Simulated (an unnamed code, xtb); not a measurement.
# Ranking isomers of C7H7OS+

8 gas-phase structures of C7H7OS+, from a drawn sample of its isomers (lower ones may exist). Each was relaxed with GFN2-xTB; where two conformers were screened, the lower at r2SCAN-D4/def2-SVP//GFN2-xTB is listed:

A. a singlet given by its coordinates
B. `CC(=O)c1ccc[s+]c1`, a singlet
C. `C=COc1cccc[s+]1`, a singlet
D. `C#CC[c+]1occ(C)s1`, a singlet
E. `C1=C(c2co[cH+]s2)CC1`, a singlet
F. `CC#CC[c+]1occs1`, a singlet
G. `C=CC(=C)c1co[cH+]s1`, a singlet
H. `C#Cc1s[cH+]oc1CC`, a singlet

A (Å):

```xyz
16

C    -0.3636   -1.8606    0.4895
C    -0.1009   -0.7299    1.4861
C    -1.1279    0.1959    1.6957
C     0.6732    0.4910    0.9904
C     0.7153    1.0146   -0.2917
C     1.5885    2.1002   -0.3891
C     2.1870    2.4102    0.8048
O    -1.9440    0.9738    1.8167
S     1.7111    1.3894    2.0763
H    -0.8723   -1.5030   -0.4002
H    -0.9736   -2.6289    0.9572
H     0.5891   -2.2956    0.2007
H     0.3136   -1.1217    2.4200
H     0.1599    0.6223   -1.1242
H     1.7776    2.6375   -1.3000
H     2.8932    3.1964    0.9923
```

Close contacts (Å): C1–C2 1.53, C2–C3 1.40, C2–C4 1.53, C3–C4 1.96, C3–O8 1.13, C4–C5 1.39, C4–S9 1.75, C5–C6 1.40, C6–C7 1.37, C7–S9 1.70, C1–H10 1.09, C1–H11 1.09, C1–H12 1.09, C2–H13 1.09, C5–H14 1.07, C6–H15 1.07, C7–H16 1.07.

Problem. Make a reasoned guess at their ranking by r2SCAN-D4/def2-SVP//GFN2-xTB single-point energy.

Solution. Calculated order at r2SCAN-D4/def2-SVP//GFN2-xTB: B (0.0), C (15.6), A (21.0), G (38.6), E (39.1), F (47.4), H (49.3), D (49.4) kcal/mol. Less than 1 kcal/mol parts G and E; H and D, so the order within those pairs means little.

Energies above the lowest of each column, in kcal/mol; the last columns are at r2SCAN-D4/def2-SVP geometries and were run for some of them only (a dash: not run or not comparable):

```json
{"structure": "B", "GFN2-xTB": "0.0", "HF/STO-3G": "0.0", "r2SCAN-D4/def2-SVP//GFN2-xTB": "0.0", "r2SCAN-D4/def2-SVP": "0.0", "CCSD(T)/def2-SVP + ΔMP2/def2-TZVPP": "0.0"}
{"structure": "C", "GFN2-xTB": "0.0", "HF/STO-3G": "12.5", "r2SCAN-D4/def2-SVP//GFN2-xTB": "15.6", "r2SCAN-D4/def2-SVP": "15.5", "CCSD(T)/def2-SVP + ΔMP2/def2-TZVPP": "18.5"}
{"structure": "A", "GFN2-xTB": "8.4", "HF/STO-3G": "30.9", "r2SCAN-D4/def2-SVP//GFN2-xTB": "21.0", "r2SCAN-D4/def2-SVP": "–", "CCSD(T)/def2-SVP + ΔMP2/def2-TZVPP": "–"}
{"structure": "G", "GFN2-xTB": "16.7", "HF/STO-3G": "38.7", "r2SCAN-D4/def2-SVP//GFN2-xTB": "38.6", "r2SCAN-D4/def2-SVP": "–", "CCSD(T)/def2-SVP + ΔMP2/def2-TZVPP": "–"}
{"structure": "E", "GFN2-xTB": "4.7", "HF/STO-3G": "18.1", "r2SCAN-D4/def2-SVP//GFN2-xTB": "39.1", "r2SCAN-D4/def2-SVP": "–", "CCSD(T)/def2-SVP + ΔMP2/def2-TZVPP": "–"}
{"structure": "F", "GFN2-xTB": "12.5", "HF/STO-3G": "25.1", "r2SCAN-D4/def2-SVP//GFN2-xTB": "47.4", "r2SCAN-D4/def2-SVP": "–", "CCSD(T)/def2-SVP + ΔMP2/def2-TZVPP": "–"}
{"structure": "H", "GFN2-xTB": "16.8", "HF/STO-3G": "28.1", "r2SCAN-D4/def2-SVP//GFN2-xTB": "49.3", "r2SCAN-D4/def2-SVP": "–", "CCSD(T)/def2-SVP + ΔMP2/def2-TZVPP": "–"}
{"structure": "D", "GFN2-xTB": "14.1", "HF/STO-3G": "26.2", "r2SCAN-D4/def2-SVP//GFN2-xTB": "49.4", "r2SCAN-D4/def2-SVP": "–", "CCSD(T)/def2-SVP + ΔMP2/def2-TZVPP": "–"}
```

Every level run on B puts it lowest or level with the lowest. Some further structures that were screened fall inside this span and aren't listed. Flexible structures stand in one conformer each, not always the lowest. Frequencies (GFN2-xTB) were run for B, C alone. ΔMP2 is the change of the MP2 energy from the smaller to the larger basis.

Over these structures GFN2-xTB departs from r2SCAN-D4/def2-SVP//GFN2-xTB by 10.9 kcal/mol on average once a common shift is removed. The r2SCAN-D4/def2-SVP//GFN2-xTB energy: about 3 s on a shared host (unnamed code).

Hardware for the timed runs behind this: 4 threads of Arm Neoverse V1. The machines were shared, and the unnamed code was a development build.
